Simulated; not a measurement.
`F[CH2][Al]([SiH3])[SiH3]` + `NC(N)(F)F` → `NC(F)(F)N[SiH3]` + `F[CH2][AlH][SiH3]`  (cleavage of the Si–Al bond)

Program: an electronic-structure code. Geometries: PBE0-D4/def2-TZVP. ΔE: electronic, gas phase. CCSD(T)/CBS is the MP2 limit (def2-TZVPP, def2-QZVPP) plus CCSD(T) − MP2 in def2-TZVPP, frozen cores. DFT in def2-TZVPP. B3LYP here is the variant with VWN-RPA as its local correlation; programs differ in this. One conformer a species, not always the lowest.

| level | ΔE (kJ/mol) | difference from CCSD(T)/CBS |
| --- | --- | --- |
| PBE-D4 | -14.6 | 20.2 |
| r2SCAN-D4 | -27.8 | 7.0 |
| PBE0-D4 | -20.1 | 14.7 |
| ωB97X-V | -35.7 | -0.9 |
| ωB97M-V | -41.3 | -6.5 |
| B2PLYP | -36.1 | -1.3 |
| PBE | -11.9 | 22.9 |
| r2SCAN | -27.4 | 7.4 |
| PBE0 | -18.1 | 16.7 |
| B3LYP | -30.7 | 4.1 |
| MP2/def2-TZVPP | -42.8 | -8.0 |
| CCSD/def2-TZVPP | -35.1 | -0.3 |
| MP2/def2-QZVPP | -44.2 | -9.4 |
| SCS-MP2/def2-QZVPP | -45.9 | -11.1 |
| HF/CBS(def2) | -48.4 | -13.6 |
| CCSD/CBS(def2) | -36.6 | -1.8 |
| CCSD(T)/CBS | -34.8 | 0 |

Largest T1 diagnostic among the species: 0.013.

From PBE to PBE0 (25 % exact exchange), in def2-TZVPP and without D4, ΔE moves by −6.2 kJ/mol. In def2-TZVPP, CCSD(T) changes the Hartree–Fock value by +13.4 kJ/mol (the triples alone add +1.8 kJ/mol) and MP2 changes it by +3.8 kJ/mol. The D4 term adds −4.3 kJ/mol with B3LYP and −2.0 kJ/mol with PBE0; it sums over pairs of atoms, weighted by their polarisabilities, and B3LYP, whose exchange is more repulsive, gets the larger term.

CCSD(T)/CBS has its own doubt, a few kJ/mol and more with outer-core shells, so smaller differences from it don't rank the levels.

Wall-clock times of runs on species here (9 to 13 atoms): PBE-D4/def2-TZVPP single point (4 runs), 1.1 to 7.5 s each on 2 to 4 threads; B97M-V/def2-TZVPP single point (2 runs), 3.3 to 11 s each on 2 threads; MP2/def2-QZVPP single point (4 runs), 9 to 61 s each on 2 to 4 threads; CCSD(T)/def2-TZVPP single point (4 runs), 93 s to 7.5 min each on 2 to 4 threads. They ran on various AMD EPYC, Arm Neoverse and Intel Xeon processors. The hosts were shared with other jobs. The program was a development build.
